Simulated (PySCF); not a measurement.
Cartesian coordinates in Å; atom numbers follow the order of the lines, from 1:
```xyz
13

In    0.206   -0.353   -2.083
O     0.130   -0.223    0.295
C    -1.099   -0.462    0.941
C     0.937    0.740    0.933
H    -1.621   -1.246    0.377
H    -1.723    0.449    0.964
H    -0.928   -0.810    1.974
H     0.441    1.726    0.955
H     1.166    0.425    1.966
H     1.872    0.816    0.363
H     1.944   -0.318   -2.161
H    -0.676    1.125   -2.362
H    -0.650   -1.867   -2.160
```

Geometry: PBE0-D3(BJ)/def2-SVP; GIAO absolute shieldings from PySCF, gas phase, scalar relativity only through the core potential, averaged over equivalent atoms.

At KT2/pcSseg-1 (def2-TZVP on In) (146 basis functions, 14 s wall time on 1 thread of an x86-64 server CPU, shared host):
```json
{"atoms": "O2", "σ (ppm)": "322.7"}
{"atoms": "C3/C4", "σ (ppm)": "119.5"}
{"atoms": "H11/H12/H13", "σ (ppm)": "25.49"}
{"atoms": "H5/H6/H7/H8/H9/H10", "σ (ppm)": "27.77"}
```

Predict the values at PBE0/pcSseg-1 (def2-TZVP on In) on the same geometry.

Answers


```tsv
atoms	σ at PBE0/pcSseg-1 (def2-TZVP on In)	change
O2	336.9	+14.2
C3/C4	122.4	+2.9
H11/H12/H13	25.88	+0.39
H5/H6/H7/H8/H9/H10	27.93	+0.16
```

The largest change is at O2 (oxygen bonded to 2 C, In). Cost: 146 basis functions, 9 s wall time on 1 thread of an x86-64 server CPU, shared host.

In is described by an effective core potential, so it has no shielding of its own here; spin–orbit effects on the atoms bonded to it, which can be large, are absent, and the values of these neighbours are rough.
